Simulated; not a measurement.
Gas-phase electronic energies from the program, PBE0-D4/def2-TZVP geometries. CCSD(T)/CBS is the MP2 limit (def2-TZVPP, def2-QZVPP) plus CCSD(T) − MP2 in def2-TZVPP, frozen cores. Functionals use def2-TZVPP. def2 core potentials past Kr. For In outer-core shells are correlated without core-valence functions, which leaves a few kJ/mol of doubt a bond. One conformer a species, not always the lowest.

`C[SiH](O)[SiH2]O` + `C[N](C)[In]([OH])[O][SiH3]` → `C[O][In]([O][SiH3])[N](C)C` + `O[SiH2][SiH2]O`  (substitution at a C–Si bond)

```
          level  ΔE (kJ/mol)
        ωB97X-V        106.0
 MP2/def2-TZVPP        116.2
CCSD/def2-TZVPP        108.0
  HF/def2-QZVPP         96.2
```

Question: What does CCSD(T)/CBS give? (An estimate is asked.)

Answer: the program gave: +111.9 kJ/mol. The listed levels differ from it by -5.9, 4.3, -3.9, -15.7 kJ/mol.

Largest T1 diagnostic among the species: 0.015.

In def2-TZVPP, CCSD(T) changes the Hartree–Fock value by +12.1 kJ/mol (the triples alone add +0.7 kJ/mol) and MP2 changes it by +19.7 kJ/mol.

CCSD(T)/CBS has its own doubt, a few kJ/mol and more with outer-core shells, so smaller differences from it don't rank the levels.

Wall times of runs on species here (10 to 20 atoms): PBE0-D4/def2-TZVPP single point (4 runs), 3.3 to 5 s each on 2 to 4 threads, plus one NVIDIA H100 GPU for 2 of the runs; PBE0-D4/def2-TZVP vibrational analysis, 3 min on 2 threads. They ran on AMD EPYC 7R13 or Arm Neoverse V2 (where recorded). Some hosts and some GPUs were shared, and the program was a development build.
